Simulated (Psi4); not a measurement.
CsI (SMILES [I][Cs]), spin-restricted singlet, geometry from GFN2-xTB (such geometries of metal compounds can be far from the true shape) (all electrons, no relativity), with bond 1-2 at 2.0 times its length.

Here is a job for Psi4.
```
memory 2 GB

molecule {
0 1
Cs    0.00000000    0.00000000   -4.98040714
I     0.00000000    0.00000000    1.70138132
}

set {
  basis 3-21g
  scf_type pk
}

energy('tpss')
print_variables()
```

**Question.** What does this run give for the dipole moment?

**Answer.** 
dipole moment: 23.07 D
